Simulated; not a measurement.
Species: Am II. Configuration: [Rn] 5f(up 3.5, down 3.5) 7s(up 0.5, down 0.5) (fractional occupations, a model configuration). Calculated with a radial shooting solver on a logarithmic mesh with Libxc functionals: scalar-relativistic Kohn-Sham, PBE, spin-polarised, spherical densities, finite nucleus; Fermi nuclear charge, rms radius 5.9048 fm.

Radial electron density D(r) = 4 pi r^2 rho(r):

r (bohr)  D(r) (e/bohr)
0.001609          46.23
0.001888          55.18
0.002216          65.24
0.0026            76.28
0.003051          88.02
0.00358           100.1
0.004202          111.8
0.004891          121.9
0.00574           130.6
0.006736          136.4
0.007905          138.7
0.009276          137.3
0.01089           132.8
0.01277           126.8
0.01499           122.2
0.01759           121.9
0.02048           128.0
0.02403           141.9
0.0282            160.7
0.0331            178.6
0.03884           188.2
0.04558           184.7
0.05349           170.1
0.06277           154.3
0.07366           149.6
0.08575           159.7
0.1006            176.8
0.1181            181.8
0.1386            163.8
0.1626            133.2
0.1908            114.4
0.224             119.2
0.2628            132.1
0.3084            127.8
0.3591            102.0
0.4214            69.35
0.4945            49.74
0.5803            44.32
0.6809            41.83
0.7991            35.15
0.9377            26.25
1.1               19.17
1.291             14.62
1.503             11.31
1.764             7.959
2.07              4.937
2.43              2.725
2.851             1.424
3.346            0.7692
3.926            0.4380
4.608            0.2405
5.407            0.1140
6.295           0.04552
7.387           0.01303
8.669          0.002629
10.17         0.0003554

D(r) has 4 maxima, at r = 0.00803, 0.0404, 0.113, 0.278 bohr, and minima at 0.0164, 0.0713, 0.199 bohr, inside which lie 1.83, 10.80, 30.13 electrons.

The run behind this took 0.38 s of wall time on one thread (processor not recorded).
